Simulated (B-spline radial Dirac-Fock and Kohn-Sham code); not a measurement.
Photoemission from Po at 2460 eV, detector at θ = 54.7°, φ = 0°

System: the Po atom, [Xe] 4f14 5d10 6s2 6p4. These are calculated numbers from an atomic code on a B-spline grid; the model is Dirac-Hartree-Slater photoionisation with a Latter tail; cross sections with all multipoles, angular parameters from the dipole term and its interference with E2. Thresholds are tabulated edges, those marked * orbital energies of the model. For linearly polarised light dσ/dΩ = σ/(4π) [1 + β P₂(cos θ) + (δ + γ cos²θ) sin θ cos φ], with θ from the polarisation vector and φ the angle between the beam and the projection of the electron momentum on the plane normal to the polarisation. The dipole factor is 1 + βP₂ and the non-dipole term is the rest of the bracket. Open shells are filled statistically over j.

Input of the calculation (task.json; shells as n, l, electrons):

```json
{"items": [{
  "Z": 84,
  "q": 0,
  "cfg": [[1, 0, 2], [2, 0, 2], [2, 1, 6], [3, 0, 2], [3, 1, 6], [3, 2, 10], [4, 0, 2], [4, 1, 6], [4, 2, 10], [4, 3, 14], [5, 0, 2], [5, 1, 6], [5, 2, 10], [6, 0, 2], [6, 1, 4]],
  "A": 209,
  "rrms": 5.5628,
  "do": "xps",
  "hv": [52.1, 54.6, 60.6, 73.0, 80, 200, 291.0, 300, 318.0, 369.0, 415.0, 486.0, 600, 647.0, 700.0, 791.0, 1000, 1130.0, 1360.0, 1400.0, 2170.0, 2240.0, 2450.0, 2460.0, 3690.0, 4000, 4260.0, 6180.0, 9251.7, 12000],
  "edges": {"K": 93105.0, "L1": 16939.0, "L2": 16244.0, "L3": 13814.0, "M1": 4149.0, "M2": 3854.0, "M3": 3302.0, "M4": 2798.0, "M5": 2683.0, "N1": 995.0, "N2": 851.0, "N3": 705.0, "N4": 500.0, "N5": 473.0, "N6": 184.0, "N7": 184.0, "O1": 177.0, "O2": 132.0, "O3": 104.0}
}]}
```

Command: `python xray2_run.py task.json out`

```csv
subshell,threshold (eV),σ (kb),β,γ,δ,dipole factor,non-dipole term,dσ/dΩ (kb/sr)
4s,995.0,14.3,1.83,0.62,-0.001,1.002,+0.169,1.33
4p1/2,851.0,17.0,1.57,0.34,0.002,1.001,+0.095,1.49
4p3/2,705.0,42.6,1.55,0.14,0.001,1.001,+0.039,3.53
4d3/2,500.0,52.7,1.28,-0.05,0.018,1.001,+0.002,4.21
4d5/2,473.0,74.5,1.33,-0.03,0.017,1.001,+0.006,5.97
4f5/2,184.0,33.3,1.07,0.42,0.117,1.001,+0.211,3.21
4f7/2,184.0,42.1,1.06,0.44,0.117,1.001,+0.216,4.07
5s,177.0,3.61,1.85,0.40,-0.002,1.002,+0.107,0.319
5p1/2,132.0,3.89,1.69,0.16,-0.006,1.001,+0.038,0.322
5p3/2,104.0,8.89,1.65,0.04,-0.002,1.001,+0.010,0.715
5d3/2,41.47*,7.26,1.38,-0.01,0.020,1.001,+0.015,0.587
5d5/2,37.74*,10.0,1.40,0.02,0.019,1.001,+0.021,0.815
6s,19.81*,0.548,1.86,0.36,-0.002,1.002,+0.098,0.0479
6p1/2,9.81*,0.277,1.70,0.14,-0.007,1.001,+0.032,0.0228
6p3/2,7.07*,0.526,1.66,0.03,-0.002,1.001,+0.007,0.0422
```
